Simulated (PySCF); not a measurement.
Estimate the missing entries of this data sheet.

Species: C8H11NO.
Cartesian coordinates in Å at the GFN2-xTB level; atoms count from 1:
```
atom  x, y, z in Å
C1     3.7270    1.7607    0.6862
C2     2.8414    0.9628    0.5381
C3     1.8226   -0.0064    0.3606
C4     2.2889   -1.3433   -0.1214
C5     0.5444    0.3315    0.5863
C6    -0.6012   -0.6029    0.4980
O7    -0.5403   -1.7667    0.8656
N8    -1.7548   -0.0730    0.0130
C9    -1.8776    1.2511   -0.5423
C10   -2.9632   -0.8617    0.0410
H11    4.4936    2.4647    0.8209
H12    2.6746   -1.2550   -1.1377
H13    3.0992   -1.7016    0.5118
H14    1.4752   -2.0605   -0.0977
H15    0.3190    1.3341    0.9242
H16   -0.9261    1.5904   -0.9476
H17   -2.6065    1.2260   -1.3540
H18   -2.2247    1.9698    0.2084
H19   -3.3404   -1.0276   -0.9711
H20   -2.7277   -1.8209    0.4985
H21   -3.7323   -0.3546    0.6287
```

```tsv
property	level	value
point group of the GFN2-xTB geometry	GFN2-xTB	?
rotational constants A, B, C of the GFN2-xTB geometry	GFN2-xTB	2.714, 0.725, 0.605 GHz
dipole moment	PBE0/pcSseg-1	3.47 D
HOMO energy	PBE0/pcSseg-1	?
LUMO energy	PBE0/pcSseg-1	?
13C chemical shifts (computed TMS as zero) by class	GIAO PBE0/pcSseg-1	?
1H chemical shifts (computed TMS as zero) by class	GIAO PBE0/pcSseg-1	?
isotropic shieldings of nuclei other than C and H, by class	GIAO PBE0/pcSseg-1	?
```

Electronic properties: PySCF, gas phase, density fitting. NMR classes are plain means over equivalent atoms (diastereotopic ones count apart unless rotation or inversion swaps them), as if these changed places fast; in this geometry the members of some classes differ.

Task: Give the isotropic shieldings of nuclei other than C and H, by class.

Result: 147 (N8), -76 (O7) ppm.

Task: What are the 13C chemical shifts (computed TMS as zero) by class?

Result: 169.1 (C6), 141.0 (C3), 137.5 (C5), 90.8 (C1), 90.2 (C2), 37.8 (C9), 34.4 (C10), 21.1 (C4) ppm.

Task: The HOMO energy?

Result: -6.94 eV.

Task: Give the point group of the GFN2-xTB geometry.

Result: C1.

Task: What is the LUMO energy?

Result: -1.40 eV.

Task: What are the 1H chemical shifts (computed TMS as zero) by class?

Result: 6.53 (H15), 3.19 (H19/H20/H21), 3.05 (H16/H17/H18), 2.90 (H11), 2.43 (H12/H13/H14) ppm.

 With B = h/(8π²I), that is 505.379 GHz u Å² over I, the principal moments of inertia are 186.2, 697.1 and 835.1 u Å² (most abundant isotopes); the inertial defect Ic − Ia − Ib is -48.2 u Å² (zero for a rigid planar frame, negative otherwise). The rotational constants make it an asymmetric top with κ = (2B − A − C)/(A − C) = -0.89, nearer the prolate limit (−1).

For the NMR shielding job (PBE0/pcSseg-1), the run took 70 s on x86-64 server, one thread, shared host.

One conformer stands for the species.
